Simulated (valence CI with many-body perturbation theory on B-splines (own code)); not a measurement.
## Cm⁶²⁺: calculated level list

Method: valence CI with perturbative core correlation (CI+MBPT): six valence electrons over a frozen Dirac-Fock core [Ar] 3d10, a basis of 9 s, 9 p, 8 d, 6 f, 3 g, 1 h functions for each j, with the one-electron correlation potential Σ1 (screened to all orders), the two-electron term Σ2, the three-electron term Σ3, Breit, model QED; selected single and double excitations, second order for the rest, scaled by the run's own slope (own B-spline code, finite nucleus).

The last digits are not significant, and no measured levels were compared; by estimate large intervals hold to a few tenths of a per cent, small ones and those within an open d or f shell to about a per cent. Among the levels kept, up to 680 cm⁻¹ of a level comes from second order outside the variational space, and about a tenth of that is noise between levels of different J, which matters for small intervals.

Levels 1 to 41 of 41, with energies above the lowest level, (4s^2 4p1/2^2 4p3/2^2) J=2. "Leading %" is the weight of the configuration and term that name the level; weights of strongly mixed levels are sums over their largest components and can fall short, and the name can then belong to a minority configuration. In the jj column 3d3/2^4 stands for four electrons in 3d with j = 3/2. Lifetimes count E1, E2, E3, M1 and M2 decay at the calculated energies, and are blank where another channel may lead or the interval is too uncertain; long ones can be off by a factor of two.

```tsv
No.	Configuration	Term	J	E (eV)	Leading %	Second component	Leading jj	Lifetime
1	4s2.4p4	3P	2	0.00	67	32 % 4s2.4p4 1D	4s^2 4p1/2^2 4p3/2^2 (100 %)	
2	4s2.4p4	1S	0	12.95	65	34 % 4s2.4p4 3P	4s^2 4p1/2^2 4p3/2^2 (99 %)	103 ms
3	4s2.4p3.4d	3D°	2	234.94	32	20 % 4s2.4p3.4d 3F°	4s^2 4p1/2^2 4p3/2 4d3/2 (99 %)	30.5 ps
4	4s2.4p3.4d	3P°	0	239.35	64	24 % 4s2.4p3.4d 5D°	4s^2 4p1/2^2 4p3/2 4d3/2 (100 %)	1.02 s
5	4s2.4p3.4d	3D°	1	240.58	34	28 % 4s2.4p3.4d 3P°	4s^2 4p1/2^2 4p3/2 4d3/2 (99 %)	13.0 ps
6	4s2.4p3.4d	3F°	3	240.99	27	22 % 4s2.4p3.4d 3G°	4s^2 4p1/2^2 4p3/2 4d3/2 (98 %)	124 ps
7	4s2.4p3.4d	3F°	4	315.05	51	24 % 4s2.4p3.4d 5D°	4s^2 4p1/2^2 4p3/2 4d5/2 (100 %)	402 ns
8	4s2.4p3.4d	3D°	2	321.51	34	22 % 4s2.4p3.4d 3P°	4s^2 4p1/2^2 4p3/2 4d5/2 (99 %)	1.82 ps
9	4s2.4p3.4d	3D°	3	336.00	45	16 % 4s2.4p3.4d 1F°	4s^2 4p1/2^2 4p3/2 4d5/2 (98 %)	605 fs
10	4s2.4p3.4d	3D°	1	341.88	33	29 % 4s2.4p3.4d 3P°	4s^2 4p1/2^2 4p3/2 4d5/2 (99 %)	967 fs
11	4s2.4p4	3P	1	384.71	99		4s^2 4p1/2 4p3/2^3 (99 %)	1.56 ns
12	4s2.4p4	1D	2	390.78	67	32 % 4s2.4p4 3P	4s^2 4p1/2 4p3/2^3 (99 %)	2.47 ns
13	4s2.4p2.4d2	3F	2	474.57	40	22 % 4s2.4p2.4d2 5G	4s^2 4p1/2^2 4d3/2^2 (99 %)	10.6 ps
14	4s2.4p2.4d2	3P	0	488.23	59	26 % 4s2.4p2.4d2 5D	4s^2 4p1/2^2 4d3/2^2 (99 %)	8.26 ps
15	4s.4p5	3P°	2	552.04	93		4s 4p1/2^2 4p3/2^3 (93 %)	359 fs
16	4s2.4p2.4d2	3F	3	559.06	31	19 % 4s2.4p2.4d2 5G	4s^2 4p1/2^2 4d3/2 4d5/2 (93 %)	1.60 ps
17	4s2.4p2.4d2	1G	4	562.56	20	18 % 4s2.4p2.4d2 3H	4s^2 4p1/2^2 4d3/2 4d5/2 (80 %)	3.14 ps
18	4s2.4p2.4d2	3P	2	565.08	20	8 % 4s2.4p2.4d2 1D	4s^2 4p1/2^2 4d3/2 4d5/2 (94 %)	1.24 ps
19	4s2.4p2.4d2	3P	1	568.99	37	32 % 4s2.4p2.4d2 5D	4s^2 4p1/2^2 4d3/2 4d5/2 (99 %)	1.03 ps
20	4s.4p5	1P°	1	570.23	54	32 % 4s.4p5 3P°	4s 4p1/2^2 4p3/2^3 (86 %)	191 fs
21	4s2.4p3.4f	3F	3	585.61	31	19 % 4s2.4p3.4f 3G	4s^2 4p1/2^2 4p3/2 4f5/2 (92 %)	989 fs
22	4s2.4p3.4f	3F	2	590.54	37	20 % 4s2.4p3.4f 3D	4s^2 4p1/2^2 4p3/2 4f5/2 (94 %)	1.14 ps
23	4s2.4p3.4f	3D	1	593.07	58	24 % 4s2.4p3.4f 5F	4s^2 4p1/2^2 4p3/2 4f5/2 (99 %)	1.30 ps
24	4s2.4p3.4f	3G	4	597.30	24	16 % 4s2.4p3.4f 5F	4s^2 4p1/2^2 4p3/2 4f5/2 (70 %)	681 fs
25	4s2.4p3.4d	3F°	2	612.94	44	29 % 4s2.4p3.4d 5D°	4s^2 4p1/2 4p3/2^2 4d3/2 (98 %)	47.0 ps
26	4s2.4p3.4d	5D°	1	613.17	43	43 % 4s2.4p3.4d 3D°	4s^2 4p1/2 4p3/2^2 4d3/2 (97 %)	2.05 ps
27	4s2.4p3.4f	3G	5	613.79	51	24 % 4s2.4p3.4f 5F	4s^2 4p1/2^2 4p3/2 4f7/2 (99 %)	1.91 ps
28	4s2.4p3.4f	3F	3	613.96	33	21 % 4s2.4p3.4f 3D	4s^2 4p1/2^2 4p3/2 4f7/2 (98 %)	2.14 ps
29	4s2.4p3.4d	5D°	0	614.18	54	23 % 4s2.4p3.4d 1S°	4s^2 4p1/2 4p3/2^2 4d3/2 (98 %)	15.5 ps
30	4s2.4p3.4f	3F	4	615.04	34	19 % 4s2.4p3.4f 1G	4s^2 4p1/2^2 4p3/2 4f7/2 (74 %)	1.88 ps
31	4s2.4p3.4d	3G°	3	618.64	35	28 % 4s2.4p3.4d 3F°	4s^2 4p1/2 4p3/2^2 4d3/2 (98 %)	7.45 ps
32	4s2.4p3.4d	3G°	4	623.75	50	38 % 4s2.4p3.4d 1G°	4s^2 4p1/2 4p3/2^2 4d3/2 (99 %)	6.64 ns
33	4s2.4p3.4f	1D	2	624.56	25	19 % 4s2.4p3.4f 3F	4s^2 4p1/2^2 4p3/2 4f7/2 (92 %)	2.06 ps
34	4s2.4p3.4d	3F°	2	632.33	68	19 % 4s2.4p3.4d 1D°	4s^2 4p1/2 4p3/2^2 4d3/2 (98 %)	1.98 ps
35	4s2.4p3.4d	3D°	3	644.24	37	25 % 4s2.4p3.4d 1F°	4s^2 4p1/2 4p3/2^2 4d3/2 (98 %)	106 fs
36	4s2.4p3.4d	3P°	2	646.68	32	30 % 4s2.4p3.4d 3D°	4s^2 4p1/2 4p3/2^2 4d3/2 (94 %)	88.4 fs
37	4s2.4p3.4d	3P°	1	649.16	38	36 % 4s2.4p3.4d 3S°	4s^2 4p1/2 4p3/2^2 4d3/2 (92 %)	74.0 fs
38	4s2.4p2.4d2	3F	4	656.77	28	11 % 4s2.4p2.4d2 5D	4s^2 4p1/2^2 4d5/2^2 (86 %)	480 fs
39	4s2.4p2.4d2	3P	2	658.92	19	15 % 4s2.4p2.4d2 3F	4s^2 4p1/2^2 4d5/2^2 (92 %)	540 fs
40	4s2.4p3.4d	3D°	1	659.03	46	34 % 4s2.4p3.4d 1P°	4s^2 4p1/2 4p3/2^2 4d3/2 (95 %)	87.5 fs
41	4s2.4p2.4d2	3P	0	670.30	61	21 % 4s2.4p2.4d2 1S	4s^2 4p1/2^2 4d5/2^2 (98 %)	544 fs
```

The ionisation energy to 4s2.4p3 2P°_3/2 of the next ion comes out as 4241.8 eV (NIST: 4239 ± 15 eV (theoretical)). All 41 levels together are meant to be complete up to 672.55 eV.

Run time: the run behind this needed 14 min (wall time) on one thread of Intel Xeon at 2.3 GHz. The host was shared with other jobs, which can slow a run.
